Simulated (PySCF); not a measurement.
Someone meant to run PBE/def2-SVP run with PySCF on F₃Sn, doublet, at a GFN2-xTB geometry (such geometries of metal compounds can be far from the true shape) (the spin is typed, not shown lowest) (core potentials on Sn).

Input for PySCF:
```python
from pyscf import gto, scf, dft

mol = gto.Mole()
mol.atom = '''
    Sn   -0.025710    0.045737    0.108565
    F    -1.784725   -1.222330   -0.155708
    F     0.061830    1.904491   -1.035699
    F     1.865729   -0.936255    0.588269
'''
mol.basis = 'def2-svp'
mol.ecp = {'Sn': 'def2-svp'}
mol.charge = 0
mol.spin = 1
mol.verbose = 3
mol.build()

mf = dft.UKS(mol)
mf.xc = 'pbe,'
mf.kernel()
```

The log (banner, timings and long lists left out):

```
converged SCF energy = -511.409056359832  <S^2> = 0.75459491  2S+1 = 2.0045896
```

### Question
Why isn't this the intended calculation, and what should change?

### Answer
A comma was put behind the name, which keeps the exchange part alone. The run ends without an error, but with the wrong result: -511.40906 Eh against -513.31643 Eh for the correct input (1196.9 kcal/mol). Signs: functional in use pbe, in place of pbe. Mend: 'pbe'.
```diff
 mf = dft.UKS(mol)
-mf.xc = 'pbe,'
+mf.xc = 'pbe'
 mf.kernel()
```
